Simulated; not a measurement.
Values are calculated unless marked as measured or tabulated.
Problem. All-electron atom: Am13+ in [Xe] 4f14 5d10 6s1 6p3 (not the ground configuration). Level of theory: scalar-relativistic Kohn-Sham, PBE, spin-polarised, spherical densities, finite nucleus; open shells are filled with parallel spins first (spin-orbit coupling, left out, can overturn this in heavy ions); Fermi nuclear charge, rms radius 5.9048 fm (a radial shooting solver on a logarithmic mesh with Libxc functionals). Some entries of the table are withheld. Estimate them.

| orbital | occ. | eigenvalue (eV) | <1/r> (bohr^-1) | r(max) (bohr) |
|---|---|---|---|---|
| 1s up | 1 | -125634.7 | 130.0 | 0.007663 |
| 1s down | 1 | -125634.4 | 130.0 | 0.007663 |
| 2s up | 1 | -23976.24 | 30.66 | 0.04596 |
| 2s down | 1 | -23976.05 | 30.66 | 0.04596 |
| 2p up | 3 | -19745.45 | 25.17 | 0.03962 |
| 2p down | 3 | -19745.20 | 25.17 | 0.03962 |
| 3s up | 1 | -6293.437 | 11.28 | 0.1303 |
| 3s down | 1 | -6293.215 | 11.28 | 0.1303 |
| 3p up | 3 | -5127.377 | 9.739 | 0.1339 |
| 3p down | 3 | -5127.140 | 9.739 | 0.1339 |
| 3d up | 5 | -4161.822 | 9.000 | 0.1096 |
| 3d down | 5 | -4161.595 | 9.000 | 0.1096 |
| 4s up | 1 | -1806.127 | 4.936 | 0.2895 |
| 4s down | 1 | -1805.781 | 4.936 | 0.2896 |
| 4p up | 3 | -1425.080 | 4.309 | 0.3109 |
| 4p down | 3 | -1424.711 | 4.310 | 0.3109 |
| 4d up | 5 | -1057.921 | 3.894 | 0.3135 |
| 4d down | 5 | -1057.516 | 3.895 | 0.3135 |
| 4f up | 7 | -675.6825 | 3.558 | 0.2703 |
| 4f down | 7 | -675.2712 | 3.559 | 0.2703 |
| 5s up | 1 | -581.5443 | 2.273 | 0.5944 |
| 5s down | 1 | -580.6698 | 2.273 | 0.5946 |
| 5p up | 3 | (1) | 1.969 | 0.6594 |
| 5p down | 3 | (2) | 1.972 | 0.6596 |
| 5d up | 5 | -333.4700 | 1.683 | 0.7333 |
| 5d down | 5 | -331.9574 | 1.693 | 0.7322 |
| 6s up | 1 | -248.2512 | 1.123 | 1.173 |
| 6s down | 0 | -243.0990 | 1.133 | 1.165 |
| 6p up | 3 | -207.4943 | 0.9855 | 1.322 |
| 6p down | 0 | -201.9732 | 0.9863 | 1.319 |

Solution. 
(1) 5p up eigenvalue (eV): -459.3680
(2) 5p down eigenvalue (eV): -458.3804

Run time: the calculation behind this needed 0.37 s of wall time on one thread (processor not recorded).
